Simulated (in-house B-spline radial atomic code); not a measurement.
Ionising Hs5+ with different functionals

Computed with a B-spline radial code for spherical atoms: four-component Dirac-Coulomb Hamiltonian, Fermi nucleus of rms radius 5.96664 fm, spin-restricted, spherical fractional occupations for the functionals. The ionisation energy is the difference of two self-consistent energies, [Rn] 5f14 6d3 → [Rn] 5f14 6d2, without Breit or QED terms; ε is the level of the shell that loses the electron (mean over j). The electron is taken from both j subshells in proportion to 2j + 1, so the result is a j average, not the step between ground levels.

Hybrids are left out here: with spherical fractional occupations of an open shell their exact exchange keeps a self-interaction that integer-occupation calculations don't have.

```tsv
method	rung	ΔSCF (eV)	-ε(6d) (eV)
LDA VWN5	LDA	63.44	56.97
relativistic LDA	LDA	63.44	56.97
LDA PW92	LDA	63.43	56.96
LDA exchange-only	LDA	?	?
PBE	GGA	62.98	56.53
PBEsol	GGA	63.05	56.60
BLYP	GGA	?	?
RPBE	GGA	62.85	56.40
PW91	GGA	63.09	56.63
BP86	GGA	63.11	56.67
AM05	GGA	63.06	56.60
OLYP	GGA	62.97	56.51
```

(1) What does BLYP give?

(2) What does LDA exchange-only give?

(3) How do they compare with the NIST value?

Answers

(1) ΔSCF 62.95 eV, and -ε(6d) = 56.48 eV.

(2) ΔSCF 61.83 eV, and -ε(6d) = 55.38 eV.

(3) NIST lists 64.0 eV ± 0.5 (semi-empirical, ground level to ground level). Errors run from -2.17 to -0.56 eV; relativistic LDA is closest (-0.56 eV), though others lie within the uncertainty of it, and part of that can be cancellation, since the calculations leave out Breit-QED terms, spin polarisation, the choice among j levels, multiplet and fine-structure energies.

Time and hardware: 12 timed runs behind this took 2.3 to 2.6 s of wall time each (median 2.4 s), on one thread (processor not recorded).
